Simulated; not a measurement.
Results of a calculation; reference values are marked as such.
Coulomb parameter of the 6d shell of neutral hassium in the model configuration [Rn] 5f14 6d6.5 7s1.5, as a second difference U = [E(n + 0.5) + E(n - 0.5) - 2 E(n)] / (0.5)^2 with all orbitals relaxed. "Bare": the charge of the atom changes with n. "Screened": the 7s shell takes up the change at fixed total charge, which measures U(6d,6d) + U(7s,7s) - 2 U(6d,7s). Code: a radial shooting solver on a logarithmic mesh with Libxc functionals. Model: Dirac Kohn-Sham, BLYP, spin-unpolarised, spherical densities, point nucleus; open shells are shared between the two j in proportion to 2j + 1. Estimate both.

Answer. U(bare) = 7.863 eV, U(screened by 7s) = 0.313 eV. The step up makes a negative ion, whose loosely bound charge lowers the bare value.

Cost: 5 timed runs behind this needed 0.18 to 0.35 s of wall time each (median 0.19 s), on one thread (processor not recorded).
